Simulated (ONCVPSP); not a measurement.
Wu-Cohen ONCV dataset for Lr, scalar-relativistic all-electron reference.

Lr, optimised norm-conserving Vanderbilt (ONCV), made with ONCVPSP 4.0.1 (Wu-Cohen, scalar-relativistic). Core [Xe] 4f14 5d10 6s2, reference 5f14 6p6 7s1 7p2. Waves: 7s: rc 2.60 bohr, ncon 5, nbas 10, qcut 2.7 1/bohr, 2 projectors, debl 1.1 Ha; 6p+7p: rc 2.25 bohr, ncon 5, nbas 8, qcut 5.1 1/bohr, 2 projectors; d scattering state at 0.25 Ha: rc 2.45 bohr, ncon 4, nbas 7, qcut 3.3 1/bohr, 2 projectors, debl 2.3 Ha; 5f: rc 1.25 bohr, ncon 4, nbas 9, qcut 16.4 1/bohr, 1 projector. Local part: polynomial inside 0.80 bohr (lpopt 5, dvloc0 2 Ha). Core correction: none.

Problem. Is a potential produced?

Solution. No. ONCVPSP 4.0.1 stopped with "ERROR pspot: first pseudo wave function has node, program will stop": the optimised pseudo-wave of the first projector has a node, so the radial equation cannot be inverted for a potential. It happened in the s channel.

Cost: the ONCVPSP run behind this lasted 0.77 s of wall time on one thread (processor not recorded). Command: `oncvpsp.x < Lr.dat > Lr.out`.
